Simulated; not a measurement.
Consider the ligand exchange at the Si–C bond: `BC[SiH2][NH][AlH2]` + HCl → `[AlH2][NH][SiH2]Cl` + `BC`.

Calculated with an electronic-structure code (gas phase, PBE0-D4/def2-TZVP geometries, no zero-point term in ΔE). CBS: MP2 limit from def2 TZ/QZ plus the TZ coupled-cluster correction, frozen cores. This one scheme is used for every species. Each species was taken in one conformer, which may not be the lowest.

| species | CCSD(T)/CBS(def2) energy (Eh) |
| --- | --- |
| `BC[SiH2][NH][AlH2]` | -654.10282 |
| HCl | -460.38127 |
| `[AlH2][NH][SiH2]Cl` | -1048.68684 |
| `BC` | -65.83255 |

Problem. Work out ΔE.

Solution. ΔE = (-1048.68684) + (-65.83255) − (-654.10282) − (-460.38127) = -0.03530 Eh = -92.7 kJ/mol.

Largest T1 diagnostic among the species: 0.012.

In def2-TZVPP, CCSD(T) changes the Hartree–Fock value by +23.4 kJ/mol (the triples alone add +2.7 kJ/mol) and MP2 changes it by +19.8 kJ/mol. The D4 term adds +4.9 kJ/mol with B3LYP and +3.0 kJ/mol with PBE0; it sums over pairs of atoms, weighted by their polarisabilities, and B3LYP, whose exchange is more repulsive, gets the larger term.

B3LYP here is the variant with VWN-RPA as its local correlation; programs differ in this.

Wall times of runs on species here (2 to 14 atoms): PBE0-D4/def2-TZVPP single point (4 runs), 0.2 to 4.2 s each; CCSD(T)/def2-TZVPP single point (4 runs), 0.25 s to 13 min each. They ran on 2 to 4 threads of Arm Neoverse V1 or Arm Neoverse V2 (where recorded). Some hosts were shared, so the times are rough. The program was a development build.
